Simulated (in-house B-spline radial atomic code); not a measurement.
Whole-atom quantities along the 2-electron series, configuration 1s2. Computed with a radial B-spline atomic code at the basis-set limit: non-relativistic Hartree-Fock, average of the configuration, point nuclei.

This level leaves out relativity, spin-orbit splitting included, which matters for heavy ions.

```tsv
ion	Z	E/Z² (Eh)	Σ<r²> (bohr²)	n(0)/Z³ (bohr⁻³)	Lamb diamagnetic shielding (ppm)	repulsion over attraction
Fm98+	100	-0.99376	0.00060481	0.63238	3539	0.0031237
Md99+	101	-0.99382	0.00059285	0.63242	3574.5	0.0030927
No100+	102	-0.99388	0.00058123	0.63246	3610	0.0030624
Lr101+	103	-0.99394	0.00056996	0.6325	3645.5	0.0030327
Rf102+	104	-0.994	0.00055901	0.63254	3681	0.0030036
Db103+	105	-0.99406	0.00054837	0.63258	3716.5	0.002975
Sg104+	106	-0.99411	0.00053804	0.63262	3752	0.0029469
Bh105+	107	-0.99417	0.00052799	0.63266	3787.5	0.0029194
Hs106+	108	-0.99422	0.00051822	0.63269	3823	0.0028924
Mt107+	109	-0.99428	0.00050872	0.63273	3858.5	0.0028658
```

(1) With what power of Z does the column «Σ<r²> (bohr²)» change over this range?

## Answers

(1) A fit of the logarithm of its size against log Z from Z = 100 to 109 has slope -2.01. Unscreened non-relativistic hydrogenic orbitals would give -2.

Run times: 10 timed runs behind this took 0.01 to 0.02 s of wall time each (median 0.02 s), on one thread (processor not recorded).
